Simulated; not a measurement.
Reactions of C3H10SSi, SMILES `CC[SiH2]SC`.

Program: an electronic-structure code. Geometries: PBE0-D4/def2-TZVP. ΔE: electronic, gas phase. CCSD(T)/CBS is the MP2 limit (def2-TZVPP, def2-QZVPP) plus CCSD(T) − MP2 in def2-TZVPP, frozen cores. This one scheme is used for every species. Functionals use def2-TZVPP. def2 core potentials past Kr. For Se, Te outer-core shells are correlated without core-valence functions, which leaves a few kJ/mol of doubt a bond. Scalar relativity is left out up to krypton. One conformer a species, not always the lowest.

```
                                                               reaction  ωB97M-V (kcal/mol)
                         `CC[SiH2]SC` + H₂Se → `CS[SiH2][SeH]` + ethane               -16.3
                               `CC[SiH2]SC` + H₂O → `CC[SiH2]O` + CH₃SH                -7.3
                          `CC[SiH2]SC` + H₂Te → `CC[SiH2][TeH]` + CH₃SH                -0.3
                                        `CC[SiH2]SC` → `CC(C)([SiH3])S`                22.9
`CC[SiH2]SC` + `[F][Al]([Cl])[Cl]` → `CC[SiH2]F` + `C[S][Al]([Cl])[Cl]`                -2.1
              `CC[SiH2]SC` + `S[CH2][ZnH]` → `CC[SiH2]CS` + `C[S][ZnH]`                -9.7
                      `CC[SiH2]SC` + `N=CCN` → `C/N=C\CN` + `CC[SiH2]S`                 6.6
      `CC[SiH2]SC` + `C[O][Zn][CH3]` → `CO[SiH2]SC` + `C[CH2][Zn][CH3]`                -8.8
                                          `CC[SiH2]SC` → `CC(C)S[SiH3]`                 6.7
                    `CC[SiH2]SC` + silanol → `CS[SiH2]O[SiH3]` + ethane               -29.2
```

**Question.** Give the CCSD(T)/CBS values in the same order. (Estimate.)

**Answer.** The calculation gave: -17.3, -6.0, -1.6, 22.2, -1.7, -9.9, 6.2, -7.9, 5.8, -29.6 kcal/mol.

Largest T1 diagnostic: 0.015, for `C[O][Zn][CH3]`.

Wall-clock times of runs on species here (3 to 15 atoms): PBE0-D4/def2-TZVPP single point (25 runs), 0.2 to 17 s each on 2 to 4 threads, plus one NVIDIA H100 GPU for 5 of the runs; PBE0-D4/def2-TZVP vibrational analysis (17 runs), 0.8 s to 4.3 min each on 2 to 4 threads, plus one NVIDIA H100 GPU for 4 of the runs. They ran on various AMD EPYC, Arm Neoverse and Intel Xeon processors (where recorded). Some hosts and some GPUs were shared, and the program was a development build.
